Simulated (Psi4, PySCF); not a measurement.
Here is a job for PySCF.
```python
from pyscf import gto, scf, dft

mol = gto.Mole()
mol.atom = '''
    C     1.683295   -0.091135    0.471072
    N     0.309091   -0.146081    0.163500
    C    -0.426176   -1.342325    0.284662
    C    -0.349169    0.935426   -0.431018
    O    -1.525971    0.943166   -0.614831
    H     2.046337    0.937104    0.484659
    H     1.877198   -0.570563    1.437834
    H     2.287109   -0.661236   -0.252662
    H    -1.471655   -1.090544    0.518997
    H    -0.494173   -1.887650   -0.671723
    H     0.020066   -2.019024    1.012973
    H     0.331545    1.757355   -0.704228
'''
mol.basis = 'sto-3g'
mol.charge = 1
mol.spin = 1
mol.verbose = 4
mol.build()

mf = dft.UKS(mol)
mf.xc = 'pbe0'
mf.grids.atom_grid = (99, 590)
mf.grids.prune = None
mf.kernel()
```

Problem. Convert this to an input for Psi4.

Solution. This is not unique; one that fits is 
```
memory 2 GB

molecule mol {
1 2
  C     1.683295   -0.091135    0.471072
  N     0.309091   -0.146081    0.163500
  C    -0.426176   -1.342325    0.284662
  C    -0.349169    0.935426   -0.431018
  O    -1.525971    0.943166   -0.614831
  H     2.046337    0.937104    0.484659
  H     1.877198   -0.570563    1.437834
  H     2.287109   -0.661236   -0.252662
  H    -1.471655   -1.090544    0.518997
  H    -0.494173   -1.887650   -0.671723
  H     0.020066   -2.019024    1.012973
  H     0.331545    1.757355   -0.704228
}

set basis sto-3g
set reference uks
set scf_type pk
set puream true
set d_convergence 1e-8
set dft_radial_points 99
set dft_spherical_points 590

energy('pbe0')
print_variables()
```

Both were run: PySCF gave -244.782634 Eh and Psi4 -244.782634 Eh, 0.001 mEh apart.
